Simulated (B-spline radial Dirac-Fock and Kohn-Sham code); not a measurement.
Magnetic form factor of the 3d shell of Po⁶¹⁺

System: the Po⁶¹⁺ ion, 1s2 2s2 2p6 3s2 3p6 3d5.

Model: Dirac-Fock densities. Program: an atomic code on a B-spline grid. ⟨j_K⟩ is the integral of the 3d radial density with the spherical Bessel function j_K(4πsr), s = sin θ/λ.

| s (Å⁻¹) | ⟨j0⟩ | ⟨j2⟩ | ⟨j4⟩ |
| --- | --- | --- | --- |
| 0 | 1.0000 | 0.0000 | 0.0000 |
| 0.05 | 0.9996 | 0.0002 | 0.0000 |
| 0.1 | 0.9982 | 0.0007 | 0.0000 |
| 0.15 | 0.9960 | 0.0016 | 0.0000 |
| 0.2 | 0.9929 | 0.0029 | 0.0000 |
| 0.25 | 0.9889 | 0.0044 | 0.0000 |
| 0.3 | 0.9840 | 0.0064 | 0.0000 |
| 0.35 | 0.9783 | 0.0087 | 0.0000 |
| 0.4 | 0.9717 | 0.0112 | 0.0001 |
| 0.45 | 0.9643 | 0.0142 | 0.0001 |
| 0.5 | 0.9561 | 0.0174 | 0.0001 |
| 0.6 | 0.9375 | 0.0247 | 0.0003 |
| 0.7 | 0.9159 | 0.0330 | 0.0005 |
| 0.8 | 0.8916 | 0.0423 | 0.0008 |
| 0.9 | 0.8648 | 0.0524 | 0.0012 |
| 1 | 0.8358 | 0.0632 | 0.0018 |
| 1.1 | 0.8049 | 0.0744 | 0.0026 |
| 1.2 | 0.7723 | 0.0861 | 0.0036 |
| 1.4 | 0.7034 | 0.1098 | 0.0062 |
| 1.6 | 0.6313 | 0.1333 | 0.0099 |

Radial moments of the shell: ⟨r²⟩ = 0.02434, ⟨r⁴⟩ = 0.0009925, ⟨r⁶⟩ = 6.101e-05 in powers of bohr.

Values without a named source are computed, but for edge energies of neutral atoms, which are taken from tables.
